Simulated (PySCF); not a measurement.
# Unknown compound

The spectra below were simulated for a compound C6H5Cl.

¹H NMR (400 MHz, computed): δ 7.62 (m, 2H), 7.60 (m, 2H), 7.47 (m, 1H).

¹³C{¹H} NMR (computed): δ 146.2 (C), 135.2 (CH, 2C), 134.9 (CH, 2C), 131.6 (CH).

In vacuum, equivalent nuclei averaged, non-relativistic Hamiltonian, a single conformation. NMR shieldings at PBE0/pcSseg-1/GIAO; structure optimised with GFN2-xTB; PySCF 2.14.

Shifts are taken against calculated references (same method and geometry level): ¹H (σ = 31.72 ppm), ¹³C (σ = 186.93 ppm) against TMS.

Problem. Which of these isomers gave the spectra?
A. Clc1ccccc1
B. C#CC#CCCCl
C. C#C/C=C(\Cl)C=C
D. C=C1C=CC=C1Cl
E. C=C=C=C/C=C\Cl
F. C=C1C=C/C1=C\Cl

Solution. A. 

1. The formula gives 4 degrees of unsaturation (1 ring in the answer).
2. 4 carbon signals for 6 carbons: some carbons are equivalent by symmetry or fast rotation.
3. Carbon types of the structure: 1 × C, 5 × CH, which accounts for all hydrogens.
4. δC 146.2: aromatic carbon bearing chlorine.
5. δC 135.2, 134.9, 131.6: aromatic CH; the aromatic region.
6. δH 7.62, 7.60, 7.47: hydrogen on an aromatic CH; aromatic region.

The others: C#C/C=C(\Cl)C=C would give 6 carbon signals, not 4; C#CC#CCCCl would give 6 carbon signals, not 4; C=C1C=CC=C1Cl would give 6 carbon signals, not 4; C=C=C=C/C=C\Cl would give 6 carbon signals, not 4; C=C1C=C/C1=C\Cl would give 6 carbon signals, not 4.

Carbons that carry Cl, above all several Cl atoms, come out too deshielded, partly because spin–orbit coupling is missing. Shifts are as computed. Against solution values, carbons near 30 ppm lie about +3 ppm off and those near 130 ppm about +5 ppm; carbons on Cl a further +6 ppm. Of 1211 compounds with measured shifts, 218 miss one by over three times the rms of a fit or turn the order of signals round; such compounds aren't used in these exercises. Multiplicities follow the n + 1 count of equivalent neighbours, as no J values were calculated; m marks all less simple cases, F and P coupling included.

Cost: 6 timed runs behind this (PBE0/pcSseg-1 NMR shielding; inputs of 12 atoms) took 12 to 21 s of wall time each (median 16 s), on one thread of various AMD EPYC, Arm Neoverse and Intel Xeon processors (where recorded). Some hosts were shared, so the times are rough.
